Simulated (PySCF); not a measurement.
H$_{2}$Ga, doublet, at a GFN2-xTB geometry (such geometries of metal compounds can be far from the true shape) (the spin is typed, not shown lowest); B3LYP/def2-SVP (PySCF).

A correct input:

The PySCF input:
```python
from pyscf import gto, scf, dft

mol = gto.Mole()
mol.atom = '''
    Ga    0.05144791    0.01309187    0.03530349
    H    -0.52007380   -1.67523193   -0.40542734
    H    -1.07481131    1.26938408   -0.68898100
'''
mol.basis = 'def2-svp'
mol.spin = 1
mol.verbose = 4
mol.build()

mf = dft.UKS(mol)
mf.xc = 'b3lyp'
mf.kernel()
```

It converges to -1925.77684 Eh.

Edit:
```diff
 mol.basis = 'def2-svp'
-mol.spin = 1
+mol.spin = 3
 mol.build()
```

Problem. What happens when this is run?

Solution. The spin was typed as 3, another state of the same parity. The run ends without an error, but with the wrong result: -1925.64314 Eh against -1925.77684 Eh for the correct input (83.9 kcal/mol). Signs: electrons (alpha, beta) 18, 15 in place of 17, 16; <S^2> 3.76 in place of 0.76.

Edit:
```diff
-    H    -0.52007380   -1.67523193   -0.40542734
```

Problem. What does the program do after this edit?

Solution. The line of atom 2 (H) was lost. The program stops before any SCF cycle: `RuntimeError: Electron number 32 and spin 1 are not consistent`.

Edit:
```diff
-mf = dft.UKS(mol)
+mf = dft.RKS(mol)
 mf.xc = 'b3lyp'
```

Problem. What does the program do after this edit?

Solution. A restricted method was typed for an open shell. The run ends without an error, but with the result of another method (restricted open-shell): -1925.77570 Eh against -1925.77684 Eh for the correct input (0.72 kcal/mol). Signs: <S^2> 0.75 in place of 0.76.

Edit:
```diff
 mf = dft.UKS(mol)
-mf.xc = 'b3lyp'
+mf.functional = 'b3lyp'
 mf.kernel()
```

Problem. What does the program do after this edit?

Solution. The functional was set on a name that is no attribute, so the default LDA ran. The run ends without an error, but with the wrong result: -1922.67156 Eh against -1925.77684 Eh for the correct input (3.11 Eh). Signs: functional in use LDA,VWN in place of b3lyp; <S^2> 0.75 in place of 0.76.
